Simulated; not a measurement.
## Nudged elastic band run: F₃GeH₃Si

input.yaml

```yaml
crystal:
  periodic: [false, false, false]
  atoms:
    - { symbol: Ge, position_ang: [-0.026939, -0.492317, 1.115662] }
    - { symbol: Si, position_ang: [0.025579, 0.464434, -1.051772] }
    - { symbol: F, position_ang: [0.17531, -0.669273, -2.206115] }
    - { symbol: F, position_ang: [-1.330039, 1.298261, -1.375184] }
    - { symbol: F, position_ang: [1.272586, 1.49031, -1.225258] }
    - { symbol: H, position_ang: [-1.23764, -1.449768, 1.218783] }
    - { symbol: H, position_ang: [-0.163454, 0.635015, 2.165827] }
    - { symbol: H, position_ang: [1.284499, -1.276564, 1.358158] }
basis:
  gaussian: { orbitals: def2-SVP }
hamiltonian:
  xc: pbe
neb:
  order_check: false
  images: 9
  f_tol: 0.05
  max_iterations: 60
  final_atoms:
    - { symbol: Ge, position_ang: [-0.16761902, -0.57116663, 1.02389451] }
    - { symbol: Si, position_ang: [-0.13808029, 1.23753204, -1.80287152] }
    - { symbol: F, position_ang: [-1.1618176, 0.09840237, -0.38197122] }
    - { symbol: F, position_ang: [0.61946167, -0.16202903, -2.28627141] }
    - { symbol: F, position_ang: [0.87326055, 1.59657803, -0.49799515] }
    - { symbol: H, position_ang: [-1.10696479, -1.71362386, 1.4720934] }
    - { symbol: H, position_ang: [-0.07796216, 0.574649, 2.04766609] }
    - { symbol: H, position_ang: [1.15962365, -1.0602439, 0.4255563] }
  initial_path:
    images:
      - { positions_ang: [[-0.026939, -0.492317, 1.115662], [0.025579, 0.464434, -1.051772], [0.17531, -0.669273, -2.206115], [-1.330039, 1.298261, -1.375184], [1.272586, 1.49031, -1.225258], [-1.23764, -1.449768, 1.218783], [-0.163454, 0.635015, 2.165827], [1.284499, -1.276564, 1.358158]] }
      - { positions_ang: [[0.00023364, -0.53690949, 1.10349484], [-0.12070653, 0.57174644, -1.01458754], [0.22711881, -0.66310704, -1.96904855], [-1.2436109, 1.23755586, -1.59323667], [1.14788871, 1.56857423, -1.15573438], [-1.25020463, -1.39727568, 1.22766429], [-0.00739339, 0.61141594, 2.08162523], [1.2465763, -1.39190226, 1.31992377]] }
      - { positions_ang: [[0.02740628, -0.58150198, 1.09132769], [-0.26699206, 0.67905888, -0.97740308], [0.27892762, -0.65694107, -1.7319821], [-1.1571828, 1.17685073, -1.81128935], [1.02319142, 1.64683845, -1.08621076], [-1.26276927, -1.34478337, 1.23654558], [0.14866722, 0.58781687, 1.99742347], [1.20865359, -1.50724051, 1.28168955]] }
      - { positions_ang: [[0.05457892, -0.62609447, 1.07916053], [-0.41327759, 0.78637132, -0.94021863], [0.33073643, -0.65077511, -1.49491564], [-1.07075471, 1.11614559, -2.02934202], [0.89849413, 1.72510268, -1.01668713], [-1.2753339, -1.29229105, 1.24542687], [0.30472783, 0.56421781, 1.9132217], [1.17073089, -1.62257877, 1.24345532]] }
      - { positions_ang: [[0.08175156, -0.67068695, 1.06699337], [-0.55956312, 0.89368376, -0.90303417], [0.38254524, -0.64460915, -1.25784919], [-0.98432661, 1.05544045, -2.24739469], [0.77379684, 1.8033669, -0.94716351], [-1.28789853, -1.23979874, 1.25430816], [0.46078844, 0.54061875, 1.82901993], [1.13280819, -1.73791702, 1.20522109]] }
      - { positions_ang: [[0.1089242, -0.71527944, 1.05482622], [-0.70584865, 1.0009962, -0.86584971], [0.43435405, -0.63844319, -1.02078274], [-0.89789851, 0.99473532, -2.46544737], [0.64909955, 1.88163113, -0.87763989], [-1.30046316, -1.18730642, 1.26318945], [0.61684905, 0.51701969, 1.74481817], [1.09488548, -1.85325528, 1.16698687]] }
      - { positions_ang: [[0.05361556, -0.68645688, 1.04863987], [-0.59229498, 1.04830336, -1.05325407], [0.11511972, -0.49107408, -0.89302044], [-0.59442648, 0.76338245, -2.42961218], [0.69393175, 1.82462051, -0.80171094], [-1.26176349, -1.29256991, 1.30497024], [0.47788681, 0.52854555, 1.80538775], [1.10783312, -1.694653, 1.01870075]] }
      - { positions_ang: [[-0.00169309, -0.65763432, 1.04245353], [-0.47874131, 1.09561053, -1.24065843], [-0.20411461, -0.34370497, -0.76525813], [-0.29095444, 0.53202958, -2.39377698], [0.73876395, 1.76760989, -0.72578199], [-1.22306382, -1.3978334, 1.34675103], [0.33892457, 0.54007141, 1.86595734], [1.12078075, -1.53605073, 0.87041464]] }
      - { positions_ang: [[-0.05700173, -0.62881176, 1.03626719], [-0.36518764, 1.1429177, -1.4280628], [-0.52334894, -0.19633586, -0.63749583], [0.01251759, 0.30067671, -2.35794179], [0.78359615, 1.71059927, -0.64985305], [-1.18436414, -1.50309689, 1.38853182], [0.19996232, 0.55159727, 1.92652692], [1.13372838, -1.37744845, 0.72212853]] }
      - { positions_ang: [[-0.11231037, -0.59998919, 1.03008085], [-0.25163396, 1.19022487, -1.61546716], [-0.84258327, -0.04896674, -0.50973353], [0.31598963, 0.06932384, -2.3221066], [0.82842835, 1.65358865, -0.5739241], [-1.14566447, -1.60836037, 1.43031261], [0.06100008, 0.56312314, 1.98709651], [1.14667601, -1.21884618, 0.57384241]] }
      - { positions_ang: [[-0.16761902, -0.57116663, 1.02389451], [-0.13808029, 1.23753204, -1.80287152], [-1.1618176, 0.09840237, -0.38197122], [0.61946167, -0.16202903, -2.28627141], [0.87326055, 1.59657803, -0.49799515], [-1.10696479, -1.71362386, 1.4720934], [-0.07796216, 0.574649, 2.04766609], [1.15962365, -1.0602439, 0.4255563]] }
```

Command:

```bash
$ dft run input.yaml --threads 2 --pin off --max-ram 3072MiB --backend cpu --events-out ev --progress --plain --runs-dir out
```

Output, in part (warnings, iteration lines, the closing report on the highest movable image, with atoms numbered from 0):

```
NEB end point (image 0): max|allowed force component| = 2.435e-2 eV/Å (the criterion of neb.relax_end_points is 1.000e-2)
NEB end point (image 10): max|allowed force component| = 2.108e-2 eV/Å (the criterion of neb.relax_end_points is 1.000e-2)
NEB iter   1: max|band force component| = 2.930e1 eV/Å  barrier→ = 9.1716 eV  barrier← = 7.3200 eV  Δτ_max = 0.2000 Å  (290 SCF iters)
NEB iter   2: max|band force component| = 1.159e1 eV/Å  barrier→ = 4.6618 eV  barrier← = 2.8101 eV  Δτ_max = 0.1956 Å  (290 SCF iters)
NEB iter   3: max|band force component| = 5.180e0 eV/Å  barrier→ = 2.9892 eV  barrier← = 1.1375 eV  Δτ_max = 0.1748 Å  (284 SCF iters)
NEB iter   4: max|band force component| = 2.056e0 eV/Å  barrier→ = 2.3142 eV  barrier← = 0.4626 eV  Δτ_max = 0.1948 Å  (279 SCF iters)
NEB iter   5: max|band force component| = 8.969e-1 eV/Å  barrier→ = 2.1190 eV  barrier← = 0.2673 eV  Δτ_max = 0.1943 Å  (263 SCF iters)
NEB iter   6: max|band force component| = 6.383e-1 eV/Å  barrier→ = 2.0780 eV  barrier← = 0.2263 eV  Δτ_max = 0.1655 Å  (264 SCF iters)
NEB iter   7: max|band force component| = 6.306e-1 eV/Å  barrier→ = 2.1051 eV  barrier← = 0.2535 eV  CI = image 4  Δτ_max = 0.2000 Å  (261 SCF iters)
NEB iter   8: max|band force component| = 4.305e-1 eV/Å  barrier→ = 2.1772 eV  barrier← = 0.3256 eV  CI = image 4  Δτ_max = 0.1071 Å  (262 SCF iters)
NEB iter   9: max|band force component| = 1.811e-1 eV/Å  barrier→ = 2.1566 eV  barrier← = 0.3050 eV  CI = image 4  Δτ_max = 0.1966 Å  (255 SCF iters)
NEB iter  10: max|band force component| = 2.847e-1 eV/Å  barrier→ = 2.1473 eV  barrier← = 0.2956 eV  CI = image 4  Δτ_max = 0.1000 Å  (264 SCF iters)
NEB iter  11: max|band force component| = 2.172e-1 eV/Å  barrier→ = 2.1448 eV  barrier← = 0.2932 eV  CI = image 4  Δτ_max = 0.0998 Å  (256 SCF iters)
NEB iter  12: max|band force component| = 1.684e-1 eV/Å  barrier→ = 2.1442 eV  barrier← = 0.2926 eV  CI = image 4  Δτ_max = 0.1003 Å  (253 SCF iters)
NEB iter  13: max|band force component| = 2.123e-1 eV/Å  barrier→ = 2.1442 eV  barrier← = 0.2925 eV  CI = image 4  Δτ_max = 0.0969 Å  (255 SCF iters)
NEB iter  14: max|band force component| = 2.213e-1 eV/Å  barrier→ = 2.1441 eV  barrier← = 0.2925 eV  CI = image 4  Δτ_max = 0.2000 Å  (232 SCF iters)
NEB iter  15: max|band force component| = 1.566e-1 eV/Å  barrier→ = 2.1441 eV  barrier← = 0.2925 eV  CI = image 4  Δτ_max = 0.2000 Å  (253 SCF iters)
NEB iter  16: max|band force component| = 1.818e-1 eV/Å  barrier→ = 2.1441 eV  barrier← = 0.2925 eV  CI = image 4  Δτ_max = 0.0854 Å  (242 SCF iters)
NEB iter  17: max|band force component| = 1.129e-1 eV/Å  barrier→ = 2.1441 eV  barrier← = 0.2925 eV  CI = image 4  Δτ_max = 0.0975 Å  (238 SCF iters)
NEB iter  18: max|band force component| = 8.328e-2 eV/Å  barrier→ = 2.1441 eV  barrier← = 0.2925 eV  CI = image 4  Δτ_max = 0.0990 Å  (239 SCF iters)
NEB iter  19: max|band force component| = 1.993e-1 eV/Å  barrier→ = 2.1441 eV  barrier← = 0.2925 eV  CI = image 4  Δτ_max = 0.0994 Å  (243 SCF iters)
NEB iter  20: max|band force component| = 1.505e-1 eV/Å  barrier→ = 2.1441 eV  barrier← = 0.2925 eV  CI = image 4  Δτ_max = 0.2000 Å  (222 SCF iters)
NEB iter  21: max|band force component| = 2.113e-1 eV/Å  barrier→ = 2.1441 eV  barrier← = 0.2925 eV  CI = image 4  Δτ_max = 0.1829 Å  (241 SCF iters)
NEB iter  22: max|band force component| = 7.070e-2 eV/Å  barrier→ = 2.1441 eV  barrier← = 0.2925 eV  CI = image 4  Δτ_max = 0.2000 Å  (240 SCF iters)
NEB iter  23: max|band force component| = 2.180e-1 eV/Å  barrier→ = 2.1441 eV  barrier← = 0.2925 eV  CI = image 4  Δτ_max = 0.1003 Å  (206 SCF iters)
NEB iter  24: max|band force component| = 1.422e-1 eV/Å  barrier→ = 2.1441 eV  barrier← = 0.2925 eV  CI = image 4  Δτ_max = 0.1781 Å  (209 SCF iters)
NEB iter  25: max|band force component| = 1.033e0 eV/Å  barrier→ = 2.1441 eV  barrier← = 0.2925 eV  CI = image 4  Δτ_max = 0.0940 Å  (199 SCF iters)
NEB iter  26: max|band force component| = 2.164e-1 eV/Å  barrier→ = 2.1441 eV  barrier← = 0.2925 eV  CI = image 4  Δτ_max = 0.1312 Å  (187 SCF iters)
NEB iter  27: max|band force component| = 2.138e-1 eV/Å  barrier→ = 2.1441 eV  barrier← = 0.2925 eV  CI = image 4  Δτ_max = 0.1837 Å  (188 SCF iters)
NEB iter  28: max|band force component| = 2.106e-1 eV/Å  barrier→ = 2.1441 eV  barrier← = 0.2925 eV  CI = image 4  Δτ_max = 0.1735 Å  (183 SCF iters)
NEB iter  29: max|band force component| = 1.182e0 eV/Å  barrier→ = 2.1441 eV  barrier← = 0.2925 eV  CI = image 4  Δτ_max = 0.0866 Å  (195 SCF iters)
NEB iter  30: max|band force component| = 6.227e-1 eV/Å  barrier→ = 2.1441 eV  barrier← = 0.2925 eV  CI = image 4  Δτ_max = 0.1745 Å  (186 SCF iters)
NEB iter  31: max|band force component| = 2.522e-1 eV/Å  barrier→ = 2.1441 eV  barrier← = 0.2925 eV  CI = image 4  Δτ_max = 0.1973 Å  (189 SCF iters)
NEB iter  32: max|band force component| = 3.860e-1 eV/Å  barrier→ = 2.1441 eV  barrier← = 0.2925 eV  CI = image 4  Δτ_max = 0.1009 Å  (199 SCF iters)
NEB iter  33: max|band force component| = 2.539e-1 eV/Å  barrier→ = 2.1441 eV  barrier← = 0.2925 eV  CI = image 4  Δτ_max = 0.2000 Å  (185 SCF iters)
NEB iter  34: max|band force component| = 1.420e-1 eV/Å  barrier→ = 2.1441 eV  barrier← = 0.2925 eV  CI = image 4  Δτ_max = 0.2000 Å  (195 SCF iters)
NEB iter  35: max|band force component| = 2.108e-1 eV/Å  barrier→ = 2.1441 eV  barrier← = 0.2925 eV  CI = image 4  Δτ_max = 0.1009 Å  (188 SCF iters)
NEB iter  36: max|band force component| = 1.783e-1 eV/Å  barrier→ = 2.1441 eV  barrier← = 0.2925 eV  CI = image 4  Δτ_max = 0.1781 Å  (185 SCF iters)
NEB iter  37: max|band force component| = 1.725e-1 eV/Å  barrier→ = 2.1441 eV  barrier← = 0.2925 eV  CI = image 4  Δτ_max = 0.2000 Å  (181 SCF iters)
NEB iter  38: max|band force component| = 7.737e-1 eV/Å  barrier→ = 2.1441 eV  barrier← = 0.2925 eV  CI = image 4  Δτ_max = 0.0988 Å  (192 SCF iters)
NEB iter  39: max|band force component| = 2.829e-1 eV/Å  barrier→ = 2.1441 eV  barrier← = 0.2925 eV  CI = image 4  Δτ_max = 0.1972 Å  (181 SCF iters)
NEB iter  40: max|band force component| = 2.170e-1 eV/Å  barrier→ = 2.1441 eV  barrier← = 0.2925 eV  CI = image 4  Δτ_max = 0.1715 Å  (185 SCF iters)
NEB iter  41: max|band force component| = 3.262e-1 eV/Å  barrier→ = 2.1441 eV  barrier← = 0.2925 eV  CI = image 4  Δτ_max = 0.0842 Å  (182 SCF iters)
NEB iter  42: max|band force component| = 1.559e-1 eV/Å  barrier→ = 2.1441 eV  barrier← = 0.2925 eV  CI = image 4  Δτ_max = 0.0543 Å  (178 SCF iters)
NEB iter  43: max|band force component| = 1.977e-1 eV/Å  barrier→ = 2.1441 eV  barrier← = 0.2925 eV  CI = image 4  Δτ_max = 0.1692 Å  (178 SCF iters)
NEB iter  44: max|band force component| = 2.143e-1 eV/Å  barrier→ = 2.1441 eV  barrier← = 0.2925 eV  CI = image 4  Δτ_max = 0.0505 Å  (179 SCF iters)
NEB iter  45: max|band force component| = 4.908e-2 eV/Å  barrier→ = 2.1441 eV  barrier← = 0.2925 eV  CI = image 4  Δτ_max = 0.0000 Å  (415 SCF iters)
Total energy: -72561.54907614 eV, -2666.5877445636 hartree
Atom 0 at     0.087524    -0.767075     1.062779 Å, force     0.000043    -0.000068    -0.000082 eV/Å
Atom 1 at    -0.442942     1.141160    -0.881417 Å, force     0.000076    -0.000049     0.000003 eV/Å
Atom 2 at     0.660554    -0.424802    -0.781102 Å, force    -0.000042     0.000098    -0.000048 eV/Å
Atom 3 at    -1.212262     0.734415    -2.278282 Å, force    -0.000009     0.000004     0.000022 eV/Å
Atom 4 at     0.735295     2.162598    -1.407677 Å, force    -0.000015     0.000000     0.000008 eV/Å
Atom 5 at    -1.405583    -1.140858     1.152836 Å, force     0.000010     0.000008     0.000033 eV/Å
Atom 6 at     0.582226     0.316894     2.041282 Å, force    -0.000039     0.000033    -0.000010 eV/Å
Atom 7 at     0.995090    -2.022235     1.091682 Å, force    -0.000024    -0.000026     0.000073 eV/Å
Dipole moment:    -0.040297    -0.379276     0.712448 e Å
```

It converged. The profile has 2 maxima (images 2, 4) with wells between them (image 3): this band takes more than one step, which may be the mechanism or a detour left from its start path. Neighbouring images differ by up to 2.1 eV, so the band resolves the path poorly. A vibrational analysis at the climbing image gives one clearly imaginary mode, 180i cm⁻¹: a first-order saddle point. The orbitals stay closed-shell, which can raise the energy where a bond breaks towards radicals; this wasn't checked here.

Final band (atoms are numbered from 1 in the order of the input):

| image | path coordinate (Å) | energy (eV) | Ge1–Si2 (Å) | Ge1–F3 (Å) |
| --- | --- | --- | --- | --- |
| 0 | 0.00 | 0.00 | 2.37 | 3.33 |
| 1 | 1.72 | 0.04 | 2.38 | 3.36 |
| 2 | 3.44 | 0.19 | 2.37 | 3.64 |
| 3 | 5.15 | 0.05 | 2.38 | 3.26 |
| 4 | 6.87 | 2.14 | 2.78 | 1.96 |
| 5 | 7.78 | 2.04 | 3.46 | 1.82 |
| 6 | 8.69 | 2.04 | 3.49 | 1.82 |
| 7 | 9.61 | 2.02 | 3.56 | 1.81 |
| 8 | 10.52 | 1.95 | 3.56 | 1.82 |
| 9 | 11.43 | 1.88 | 3.45 | 1.84 |
| 10 | 12.34 | 1.85 | 3.36 | 1.85 |

Time of the run: 11 min on 2 threads of Arm Neoverse V2 (shared host), peak memory 0.17 GiB.
